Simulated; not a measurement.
Values are calculated unless marked as measured or tabulated.
Ionisation ladder of fermium, from Fm I to Fm XXII. Each ion is in the ground configuration listed by NIST, and IE = E(next ion) - E(this ion). Level of theory: scalar-relativistic Kohn-Sham, LDA (Slater exchange, VWN5 correlation), spin-polarised, spherical densities, finite nucleus; open shells are filled with parallel spins first (spin-orbit coupling, left out, can overturn this in heavy ions); Fermi nuclear charge, rms radius 5.89 fm (estimated from 0.836 A^(1/3) + 0.57 fm) (a radial shooting solver on a logarithmic mesh with Libxc functionals).

species        configuration  IE, Delta-SCF (eV)  -e(HOMO) (eV)     HOMO  IE, NIST (eV)       kind  error (eV)
Fm I           [Rn] 5f12 7s2               6.748          4.202  7s down            6.5  semi-emp.      +0.248
Fm II          [Rn] 5f12 7s1              13.094         10.197    7s up           12.4  semi-emp.      +0.694
Fm III             [Rn] 5f12              26.719         19.408  5f down           23.2  semi-emp.      +3.519
Fm IV              [Rn] 5f11              42.300         34.214  5f down           39.3  semi-emp.      +3.000
Fm V               [Rn] 5f10              59.225         50.509  5f down             55     theory      +4.225
Fm VI               [Rn] 5f9              77.293         68.033  5f down             74     theory      +3.293
Fm VII              [Rn] 5f8              96.367         86.626  5f down             93     theory      +3.367
Fm VIII             [Rn] 5f7              121.42         111.02    5f up            120     theory        +1.4
Fm IX               [Rn] 5f6              142.69         131.88    5f up            136     theory        +6.7
Fm X                [Rn] 5f5              164.75         150.84  6p down            162     theory        +2.7
Fm XI               [Rn] 5f4              159.37         169.77  6p down            185     theory       -25.6
Fm XII          [Hg] 5f7 6p2              195.67         183.96    6p up            209     theory       -13.3
Fm XIII         [Hg] 5f6 6p2              219.17         203.15    6p up            237     theory       -17.8
Fm XIV          [Hg] 5f5 6p2              231.41         222.84    6p up            257     theory       -25.6
Fm XV           [Hg] 5f5 6p1              248.98         240.38    6p up            276     theory       -27.0
Fm XVI              [Hg] 5f5              284.34         271.69    5f up            300     theory       -15.7
Fm XVII             [Hg] 5f4              310.10         297.16    5f up            326     theory       -15.9
Fm XVIII            [Hg] 5f3              336.47         323.24    5f up            351     theory       -14.5
Fm XIX              [Hg] 5f2              363.42         349.91    5f up            377     theory       -13.6
Fm XX               [Hg] 5f1              390.92         377.14    5f up            402     theory       -11.1
Fm XXI                  [Hg]              436.96         426.64       6s            430     theory        +7.0
Fm XXII   [Xe] 4f14 5d10 6s1              460.14         449.74    6s up            453     theory        +7.1

Reference values: NIST Atomic Spectra Database (exp. = measured, semi-emp. = semi-empirical, theory = theoretical value adopted there). The ionisation energy per charge of the ion left behind rises most, in proportion, at Fm III ([Rn] 5f12), from 6.547 to 8.906 eV. Against the entries that are not theoretical the mean signed error is +8.1 % and the largest +15.2 %. Open shells are spherical and high-spin; term and fine-structure splittings are not resolved. Spin-orbit splitting is averaged out at the scalar-relativistic level. Where the value falls from one ion to the next, the NIST configurations are not the lowest of this model.

Cost: 23 timed runs behind this took 0.26 to 3 s of wall time each (median 0.3 s), on one thread (processor not recorded).
